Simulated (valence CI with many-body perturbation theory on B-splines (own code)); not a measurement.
The numbers below are computed, except where a source is named.
Rg⁶¹⁺: input, log and results

Level of theory: relativistic CI+MBPT: four valence electrons over a frozen Dirac-Fock core [Kr] 4d10, radial functions for each j: 7 s, 7 p, 7 d, 7 f, 4 g, 2 h, with the one-electron correlation potential Σ1 (screened to all orders), the two-electron term Σ2, the three-electron term Σ3, Breit, model QED; selected single and double excitations, second order for the rest, scaled by the run's own slope (own B-spline code, finite nucleus).

Command, and the settings that its task file holds:

```sh
python run_cv.py task.json out
```

```
atom Rg  Z=111  mass_number=282  rms_radius_fm=6.0522
core [Kr] 4d10
valence 4f4
avg = 1
basis = M
beyond = 1
breit = 1
cap = 32000
capref = 2200
cscale = 1
de = 0.0
dress = 0
eps = 2e-08
extrap = 1
h = 0.27
hh = 1
l2 = 3
lcore = 6
maxit = 60
n2 = 5
natural = 1
nlev = 190
nno = [4, 4, 4, 5, 3, 2]
nroot = 40
nsp = [3, 3, 3, 2, 1, 0]
pt2 = 1
qed = 1
rpa = 1
s1 = 1
s2 = 1
s3 = 1
screen = 1
tol = 2e-05
whole = 1
```

It took 120 s on 1 thread of Intel(R) Xeon(R) Processor @ 2.30GHz (shared host).

Log. The first blocks belong to the next ion, which gives the ionisation energy. Fields: 2J, parity (1 odd), roots, reference size, generating configurations, candidates as configurations/state functions, variational space P, stored matrix elements, Davidson steps; e2 is the range of second-order energies in hartree. The first line gives the box (bohr), its intervals, the orbitals and the steps of their self-consistent field. Window is the range of levels sought, series limit the energy at which the first omitted orbital would enter, core excitation an estimate of the first excitation out of the core, left out the lowest levels not solved, and shifts from estimates the range by which levels moved from their first estimate, all in cm⁻¹.

```
rmax 2.4 intervals 56 orbitals 61 references ['4f4', '4f3 5s', '4f3 5p', '4f3 5d', '4f2 5s2'] scf 3 t 1.7
2J=9 par=1 roots 2 ref 39 generators 3 cand 1808/6103 P 778/2541 nnz 2.1e+06 it 4
2J=9 par=1 roots 2 ref 39 generators 4 cand 1046/3601 P 1221/4049 nnz 4.6e+06 it 4
   second order: generators 6 cand 1447/4720 e2 -0.00002 -0.00000
2J=3 par=1 roots 2 ref 33 generators 3 cand 1794/4745 P 938/2470 nnz 0 it 4
2J=3 par=1 roots 2 ref 33 generators 4 cand 872/2308 P 1357/3645 nnz 3.7e+06 it 3
   second order: generators 6 cand 1325/3383 e2 -0.00001 -0.00000
2J=5 par=1 roots 2 ref 42 generators 3 cand 1863/6114 P 896/3018 nnz 2.8e+06 it 4
2J=5 par=1 roots 2 ref 42 generators 3 cand 984/3138 P 1358/4535 nnz 5.6e+06 it 4
   second order: generators 6 cand 1422/4472 e2 -0.00001 -0.00001
reference levels 1472, estimated 267, window 5357779 1/cm; series limit 18736141, core excitation 3348612
2J=8 par=0 roots 20 ref 137 generators 7 cand 4394/42916 P 445/6395 nnz 8.8e+06 it 5
2J=8 par=0 roots 20 ref 137 generators 8 cand 4159/39141 P 2383/27405 nnz 1.4e+08 it 7
   second order: generators 10 cand 3961/40334 e2 -0.00025 -0.00002
2J=4 par=0 roots 18 ref 116 generators 7 cand 4316/34345 P 609/6391 nnz 8.3e+06 it 7
2J=4 par=0 roots 18 ref 116 generators 8 cand 3993/30570 P 2977/26651 nnz 1.2e+08 it 8
   second order: generators 9 cand 2495/19424 e2 -0.00008 -0.00000
2J=0 par=0 roots 7 ref 30 generators 6 cand 3207/6251 P 2772/6171 nnz 6e+06 it 5
2J=0 par=0 roots 7 ref 30 generators 7 cand 3129/7010 P 3437/7498 nnz 8.2e+06 it 4
   second order: generators 11 cand 5745/16793 e2 -0.00002 -0.00000
2J=10 par=0 roots 15 ref 120 generators 6 cand 4291/39393 P 454/6369 nnz 9e+06 it 7
2J=10 par=0 roots 15 ref 120 generators 7 cand 4059/35642 P 2455/26985 nnz 1.4e+08 it 8
   second order: generators 7 cand 2058/15026 e2 -0.00014 -0.00002
2J=2 par=0 roots 8 ref 72 generators 5 cand 4075/21841 P 969/6397 nnz 8.3e+06 it 5
2J=2 par=0 roots 8 ref 72 generators 6 cand 3525/18015 P 2924/17626 nnz 5.3e+07 it 6
   second order: generators 7 cand 2440/13025 e2 -0.00004 -0.00000
2J=12 par=0 roots 14 ref 100 generators 6 cand 4110/33011 P 481/6396 nnz 9.5e+06 it 5
2J=12 par=0 roots 14 ref 100 generators 6 cand 3843/29201 P 2760/26331 nnz 1.3e+08 it 8
   second order: generators 7 cand 1564/9266 e2 -0.00011 -0.00001
2J=14 par=0 roots 8 ref 70 generators 5 cand 3661/24729 P 623/6399 nnz 9.2e+06 it 4
...
2J=2 par=1 roots 1 ref 61 generators 3 cand 3218/19009 P 1607/7582 nnz 1e+07 it 4
   second order: generators 4 cand 3689/23237 e2 -0.00003 -0.00003
2J=4 par=1 roots 1 ref 87 generators 2 cand 3324/27389 P 971/6393 nnz 7.8e+06 it 5
2J=4 par=1 roots 1 ref 87 generators 3 cand 3534/30439 P 1462/9821 nnz 1.9e+07 it 5
   second order: generators 4 cand 3914/38707 e2 -0.00005 -0.00005
2J=6 par=1 roots 1 ref 99 generators 3 cand 4229/41327 P 850/6400 nnz 7.7e+06 it 5
2J=6 par=1 roots 1 ref 99 generators 3 cand 3674/37525 P 1489/11515 nnz 2.5e+07 it 5
   second order: generators 5 cand 4749/56226 e2 -0.00007 -0.00007
left out: unestimated 7807337, estimated 5827683, shifts from estimates -26 to 40
operators 4.4
```

The Davidson iterations converged.

The last digits are not significant, and no measured levels were compared; by estimate large intervals hold to a few tenths of a per cent, small ones and those within an open d or f shell to about a per cent. The list stops below the first excitations out of the core. The start configuration was taken from a lighter ion of the sequence.

| Quantity | Value |
| --- | --- |
| Valence energy | -600.3842 hartree |
| Ionisation energy | 3928 eV |
| Reference configurations for the orbitals | 4f4, 4f3 5s, 4f3 5p, 4f3 5d, 4f2 5s2 |
| Radial orbitals | 61 |
| Box radius | 2.409 bohr |
| Largest variational space | 27405 |
| Lowest levels | (4f5/2^4) J=4 0.000, (4f5/2^4) J=2 7.226, (4f5/2^4) J=0 23.547, (4f5/2^3 4f7/2) J=5 [a] 37.017, (4f5/2^3 4f7/2) J=4 [a] 41.008, (4f5/2^3 4f7/2) J=1 [a] 42.992, (4f5/2^3 4f7/2) J=6 [a] 43.768, (4f5/2^3 4f7/2) J=7 44.543, (4f5/2^3 4f7/2) J=3 [a] 44.941, (4f5/2^3 4f7/2) J=8 45.065, (4f5/2^3 4f7/2) J=2 [a] 45.482, (4f5/2^3 4f7/2) J=3 [b] 46.520, (4f5/2^3 4f7/2) J=2 [b] 48.469, (4f5/2^3 4f7/2) J=5 [b] 51.164 eV |

Levels are named by their leading jj configuration (3d3/2^4 stands for four electrons in 3d with j = 3/2), which in mixed levels can hold well under half, so a name can repeat and another be missing. Letters in brackets count levels of one name in rising energy.
